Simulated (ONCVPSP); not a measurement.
# Building the ONCV potential for thorium (Th) (LDA (Perdew-Wang 92), scalar-relativistic).

* Element: thorium (Th)
* Generator: ONCVPSP 4.0.1
* Type: optimised norm-conserving Vanderbilt (ONCV)
* Functional: LDA (Perdew-Wang 92)
* Relativity: scalar-relativistic
* Frozen core: [Xe] 4f14 5d10
* Valence charge: 12
* Reference configuration: 6s2 6p6 6d2 7s1.75 7p0.25
* Partial waves: 6s+7s: rc 2.60 bohr, ncon 4, nbas 9, qcut 4.7 1/bohr, 2 projectors; 6p+7p: rc 3.30 bohr, ncon 5, nbas 8, qcut 5.3 1/bohr, 2 projectors; 6d: rc 2.65 bohr, ncon 4, nbas 8, qcut 3.6 1/bohr, 2 projectors, debl 1.1 Ha; f scattering state at 0.09 Ha: rc 3.15 bohr, ncon 3, nbas 8, qcut 4 1/bohr, 2 projectors, debl 3.1 Ha
* Local potential: polynomial inside 2.15 bohr (lpopt 5, dvloc0 -1 Ha)
* Core correction: Teter function, fcfact 6, rcfact 1.1

In the f channel the program set the typed energies aside and used -0.159, 2.941 Ha.

All-electron outer shells of the reference configuration (LDA (PZ), scalar-relativistic, ld1.x):

```
shell  level (eV)  outermost node (bohr)  outermost maximum (bohr)
   5d      -91.31                   0.44                      0.84
   6s      -46.50                   0.81                      1.40
   6p      -23.81                   0.92                      1.67
   7s       -4.79                   1.81                      3.49
   6d       -3.48                   1.13                      2.43
   7p       -1.52                   2.27                      4.89
```

Calculated quality:

| Property | Result |
| --- | --- |
| Cutoffs needed | 7.5 Ha and 9.2 Ha (the cutoffs (Ha) at which the residual kinetic energy of the hardest occupied pseudo-wave falls to 1 and 0.1 mHa per electron) The cutoffs count occupied waves only; projector 2 of the f channel, the hardest unoccupied one, needs 61 Ha at the loose tolerance. |
| Ghost test | no bound ghost flagged but for a GHOST(-) flag that falls on a real empty level of the atom; GHOST(+) flagged for s at 55.3 eV, f at 90.3 eV |
| Largest excitation error | -13 meV (all-electron minus pseudo) for 6s2 6p6 6d2 7s0 7p0, out of 4 test configurations |
| rms error of d²Exc/dni dnj | 4.08 mHa without and 1.24 mHa with the model core |

Generation and tests took about 6.5 s on one core of a shared server CPU.
